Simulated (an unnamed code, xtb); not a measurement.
Stretching the Si5–H6 bond in BH5OSi (SMILES BO[SiH3]) (multiplicity 1 held, fragments rigid). Energies count from the point at 1.477 Å.
Geometry at that point (charge 0, multiplicity 1):
```json
[
 {"atom": "B", "x (Å)": "-0.3553", "y (Å)": "0.1677", "z (Å)": "1.7461"},
 {"atom": "H", "x (Å)": "-1.1220", "y (Å)": "0.7228", "z (Å)": "2.4744"},
 {"atom": "H", "x (Å)": "0.5157", "y (Å)": "-0.5422", "z (Å)": "2.1656"},
 {"atom": "O", "x (Å)": "-0.4893", "y (Å)": "0.3573", "z (Å)": "0.4177"},
 {"atom": "Si", "x (Å)": "0.3307", "y (Å)": "-0.2012", "z (Å)": "-0.9148"},
 {"atom": "H", "x (Å)": "0.8626", "y (Å)": "0.9682", "z (Å)": "-1.6432"},
 {"atom": "H", "x (Å)": "-0.6298", "y (Å)": "-0.9343", "z (Å)": "-1.7642"},
 {"atom": "H", "x (Å)": "1.4354", "y (Å)": "-1.0943", "z (Å)": "-0.4978"}
]
```

```tsv
level	energy at R = 4.726 Å (eV)	cost
GFN2-xTB	4.585	-
U-HF/cc-pV(D+d)Z	3.396	-
R-MP2/cc-pV(D+d)Z	5.487	-
U-MP2/cc-pV(D+d)Z	3.984	-
R-SCS-MP2/cc-pV(D+d)Z	5.117	-
U-SCS-MP2/cc-pV(D+d)Z	4.097	-
R-CCSD/cc-pV(D+d)Z	4.522	-
U-CCSD/cc-pV(D+d)Z	4.107	-
R-CCSD(T)/cc-pV(D+d)Z	3.702	-
U-CCSD(T)/cc-pV(D+d)Z	4.108	-
CASSCF(2,2)/cc-pV(D+d)Z	3.779	-
SC-NEVPT2 on CASSCF(2,2)/cc-pV(D+d)Z	3.958	×1
FIC-NEVPT4(SD) on CASSCF(2,2)/cc-pV(D+d)Z	4.089	×1
FIC-MRCISD+Q on CASSCF(2,2)/cc-pV(D+d)Z	4.110	×2
```

The rows run from 3.396 (U-HF/cc-pV(D+d)Z) to 5.487 eV (R-MP2/cc-pV(D+d)Z). In cc-pV(D+d)Z the value moves R-MP2 5.487, R-CCSD 4.522, R-CCSD(T) 3.702, a shift of -1.785 from R-MP2 to R-CCSD(T). At this length the closed-shell reference breaks down: R-MP2 and R-CCSD end too high and R-CCSD(T) too low (FIC-MRCISD+Q gives 4.110 eV, U-CCSD(T) 4.108 eV), which is a failure of the restricted methods and not the bond's true energy.

Restricted levels (R-, RO-) in cc, def2 and unpolarised 6-31G sets keep to the state of the molecule at rest. U- levels take the lowest unrestricted solution at each point, which mixes spins at long bonds. Active spaces are followed from a long bond inwards. Curves can end on different states.

Correlated levels freeze the cores.

Doubts at one or more of the structures used: a spin-contaminated determinant (U-HF/cc-pV(D+d)Z, U-MP2/cc-pV(D+d)Z, U-SCS-MP2/cc-pV(D+d)Z, U-CCSD/cc-pV(D+d)Z, U-CCSD(T)/cc-pV(D+d)Z); a restricted determinant that unrestricted orbitals would lower (R-MP2/cc-pV(D+d)Z, R-SCS-MP2/cc-pV(D+d)Z, R-CCSD/cc-pV(D+d)Z, R-CCSD(T)/cc-pV(D+d)Z); other coupled-cluster roots lie near (R-CCSD/cc-pV(D+d)Z, R-CCSD(T)/cc-pV(D+d)Z); T1 above 0.05 (R-CCSD/cc-pV(D+d)Z, R-CCSD(T)/cc-pV(D+d)Z).

Programs: unnamed code; xtb for the GFN methods. Values without a source in brackets are computed. The GFN methods have no spin term and hold the electronic entropy of 300 K.

Costs are rough ratios of core time to FIC-NEVPT4(SD) on CASSCF(2,2)/cc-pV(D+d)Z (about 3 s over the structures, on one shared machine); a dash marks a level with no comparable run of its own.
